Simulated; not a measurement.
HOS, SMILES `O[S+]` (charge 1, multiplicity 3).

Z-matrix (Å, degrees):
```
O
H 1 0.9864
S 1 1.5374 2 122.58
```
Charge +1, spin multiplicity 3.

Q: Give the CASSCF energy (equal to the ROHF energy here, since a triplet with two electrons in two orbitals is a single configuration) and the corrected energy for frozen-core fic-MRCISD+Q@CASSCF(2e,2o)/cc-pVTZ // B3LYP-D3(BJ)/def2-TZVP run with an electronic-structure code.

A: 
```
Quantity                        Value
-----------------------  ------------
natural occupations        1.00, 1.00
CASSCF energy            -472.6593 Ha
corrected energy         -473.0532 Ha
weight of the reference         0.905
```
